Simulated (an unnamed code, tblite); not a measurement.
Complexes of W with 6 d electrons: vertical EA (eV) at several levels, gas phase, relaxed structures; the unnamed code, xTB through tblite. Core potentials for W in the def2 sets, no spin–orbit coupling. Raw xTB energies of ions are shifted by several eV. Singlets are spin-restricted. Sets without diffuse functions give affinities that are too small. Names give formal oxidation states. The structures are stationary points that may keep the symmetry of their start. Remarks come from the PBE and PBE0 runs and from stability tests at other levels; not every state was tested. A HOMO above zero means that the electron is unbound at that level and held by the basis, or that self-interaction error raises the level; the energy of removing that electron tells which. HOMO above LUMO (over both spins in singlets and doublets, within one spin in higher multiplets; at PBE or PBE0), or a gap under 0.15 eV within one spin, warns that the state may not be the lowest or that an electron is smeared out.

| species | state | geometry | GFN1-xTB | GFN2-xTB | PBE-D4/def2-TZVP | r2SCAN-D4/def2-TZVP | PBE0-D4/def2-TZVP | remarks |
| --- | --- | --- | --- | --- | --- | --- | --- | --- |
| W(C2H4)(CO)5 (C7H4O5W) | singlet to doublet | r2SCAN-D4/def2-SVP | 6.68 | 5.32 | 0.44 | 0.41 | 0.30 | HOMO above zero (-1 doublet), gap within one spin near zero at PBE or PBE0 (-1 doublet) |
| fac-W(N2)3(CO)3 (WC3N6O3) | singlet to doublet | PBE-D4/def2-SVP | 6.93 | 6.31 | 0.97 | 0.94 | 0.73 | no other spin run, HOMO above zero (-1 doublet), gap within one spin near zero at PBE or PBE0 (-1 doublet) |
| W(C6H5NMe2)(CO)3 (C11H11NO3W) | singlet to doublet | PBE-D4/def2-SVP | 5.79 | 4.75 | 0.14 | 0.14 | 0.12 | HOMO above zero (-1 doublet) |
| trans-W(py)2(CO)4 (C14H10N2O4W) | singlet to doublet | r2SCAN-D4/def2-SVP | 6.70 | 5.53 | 0.59 | 0.54 | 0.33 | restricted SCF unstable in HF, HOMO above zero (-1 doublet), gap within one spin near zero at PBE or PBE0 (-1 doublet) |
| fac-W(CS)3(CO)3 (WC6S3O3) | singlet to doublet | PBE-D4/def2-SVP | 7.07 | 6.54 | 1.39 | 1.42 | 1.32 | HOMO above zero (-1 doublet), gap within one spin near zero at PBE or PBE0 (-1 doublet) |
| W(C(OH)H)(CO)5 (C6H2O6W) | singlet to doublet | PBE0-D4/def2-SVP | 6.98 | 5.58 | 0.91 | 1.00 | 0.93 | HOMO above zero (-1 doublet) |
| W(NCH)(CO)5 (C6HNO5W) | singlet to doublet | r2SCAN-D4/def2-SVP | 6.55 | 5.33 | 0.50 | 0.46 | 0.36 | HOMO above zero (-1 doublet), gap within one spin near zero at PBE or PBE0 (-1 doublet) |

Over the 7 species that have every level, the mean is 6.67 at GFN1-xTB, 5.62 at GFN2-xTB, 0.71 at PBE-D4/def2-TZVP, 0.70 at r2SCAN-D4/def2-TZVP, 0.58 at PBE0-D4/def2-TZVP.

Run times: PBE-D4/def2-TZVP single point in the unnamed code (27 runs, 13 to 31 atoms), 2.9 to 87 s each on 2 to 6 threads, plus one NVIDIA H100 GPU for 15 of the runs; PBE-D4/def2-SVP relaxation in the unnamed code (3 runs, 13 to 27 atoms), 12 to 23 s each on 2 to 4 threads, plus one NVIDIA H100 GPU for 2 of the runs; PBE0-D4/def2-SVP relaxation in the unnamed code (15 atoms), 44 s on 4 threads. Each time covers all that its run computed. The hosts and some GPUs were shared, and the unnamed code was a development build.
